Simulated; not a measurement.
Reactions of C4H6F2, SMILES `CC=C(F)CF`.

Program: an electronic-structure code. Geometries: PBE0-D4/def2-TZVP. ΔE: electronic, gas phase. CBS: MP2 limit from def2 TZ/QZ plus the TZ coupled-cluster correction, frozen cores. This one scheme is used for every species. Double bonds are as drawn, so ΔE can hold a change between cis and trans. DFT in def2-TZVPP. B3LYP here is the variant with VWN-RPA as its local correlation; programs differ in this. For Se outer-core shells are correlated without core-valence functions, which leaves a few kJ/mol of doubt a bond. Scalar relativity is left out up to krypton. One conformer a species, not always the lowest.

```json
{"reaction": "`C/C=C(\\F)CF` → `F[C@@H]1CC[C@H]1F`", "PBE-D4 (kJ/mol)": "2", "B2PLYP (kJ/mol)": "11", "ωB97M-V (kJ/mol)": "-3", "B3LYP-D4 (kJ/mol)": "16", "CCSD(T)/CBS(def2) (kJ/mol)": "1"}
{"reaction": "`C/C=C(\\F)CF` + H₂Se → `C/C=C(\\F)[SeH]` + `CF`", "PBE-D4 (kJ/mol)": "19", "B2PLYP (kJ/mol)": "22", "ωB97M-V (kJ/mol)": "27", "B3LYP-D4 (kJ/mol)": "22", "CCSD(T)/CBS(def2) (kJ/mol)": "23"}
{"reaction": "`C/C=C(\\F)CF` + H₂S → `C/C=C(\\F)CS` + H–F", "PBE-D4 (kJ/mol)": "-39", "B2PLYP (kJ/mol)": "-33", "ωB97M-V (kJ/mol)": "-33", "B3LYP-D4 (kJ/mol)": "-33", "CCSD(T)/CBS(def2) (kJ/mol)": "-45"}
{"reaction": "`C/C=C(\\F)CF` + H₂ → `C=C(F)CF` + CH₄", "PBE-D4 (kJ/mol)": "-55", "B2PLYP (kJ/mol)": "-64", "ωB97M-V (kJ/mol)": "-60", "B3LYP-D4 (kJ/mol)": "-61", "CCSD(T)/CBS(def2) (kJ/mol)": "-59"}
{"reaction": "`C/C=C(\\F)CF` → `CC/C(F)=C\\F`", "PBE-D4 (kJ/mol)": "9", "B2PLYP (kJ/mol)": "13", "ωB97M-V (kJ/mol)": "11", "B3LYP-D4 (kJ/mol)": "12", "CCSD(T)/CBS(def2) (kJ/mol)": "12"}
{"reaction": "`C/C=C(\\F)CF` + `C[NH][AlH][F]` → `C[N](C)[AlH][F]` + `C=C(F)CF`", "PBE-D4 (kJ/mol)": "35", "B2PLYP (kJ/mol)": "37", "ωB97M-V (kJ/mol)": "36", "B3LYP-D4 (kJ/mol)": "35", "CCSD(T)/CBS(def2) (kJ/mol)": "37"}
{"reaction": "`C/C=C(\\F)CF` + H₂ → `C/C=C(/C)F` + H–F", "PBE-D4 (kJ/mol)": "-108", "B2PLYP (kJ/mol)": "-114", "ωB97M-V (kJ/mol)": "-110", "B3LYP-D4 (kJ/mol)": "-108", "CCSD(T)/CBS(def2) (kJ/mol)": "-120"}
{"reaction": "`C/C=C(\\F)CF` + `[OH][AlH][OH]` → `[OH][AlH][O]CF` + `C/C=C\\F`", "PBE-D4 (kJ/mol)": "18", "B2PLYP (kJ/mol)": "17", "ωB97M-V (kJ/mol)": "18", "B3LYP-D4 (kJ/mol)": "15", "CCSD(T)/CBS(def2) (kJ/mol)": "23"}
{"reaction": "`C/C=C(\\F)CF` + H–F → `F/C=C(\\F)CF` + CH₄", "PBE-D4 (kJ/mol)": "53", "B2PLYP (kJ/mol)": "56", "ωB97M-V (kJ/mol)": "56", "B3LYP-D4 (kJ/mol)": "52", "CCSD(T)/CBS(def2) (kJ/mol)": "69"}
{"reaction": "`C/C=C(\\F)CF` → `F[C@H]1C[C@@H](F)C1`", "PBE-D4 (kJ/mol)": "3", "B2PLYP (kJ/mol)": "12", "ωB97M-V (kJ/mol)": "-2", "B3LYP-D4 (kJ/mol)": "17", "CCSD(T)/CBS(def2) (kJ/mol)": "2"}
```

Largest T1 diagnostic: 0.013, for `[OH][AlH][O]CF`.

Wall times of runs on species here (2 to 13 atoms): PBE0-D4/def2-TZVPP single point (20 runs), 0.05 to 5.5 s each on 2 to 4 threads, plus one NVIDIA H100 GPU for one of the runs; B3LYP-D4/def2-TZVPP single point (20 runs), 0.1 to 8.5 s each on 2 to 4 threads, plus one NVIDIA H100 GPU for one of the runs; PBE0-D4/def2-TZVP relaxation (20 runs), 0.15 s to 1.7 min each on 2 to 4 threads, plus one NVIDIA H100 GPU for one of the runs; CCSD(T)/def2-TZVPP single point (20 runs), 0.1 s to 8.4 min each on 2 to 4 threads, plus one NVIDIA H100 GPU for one of the runs. They ran on various AMD EPYC, Arm Neoverse and Intel Xeon processors (where recorded). Some hosts and some GPUs were shared, so the times are rough. The program was a development build.
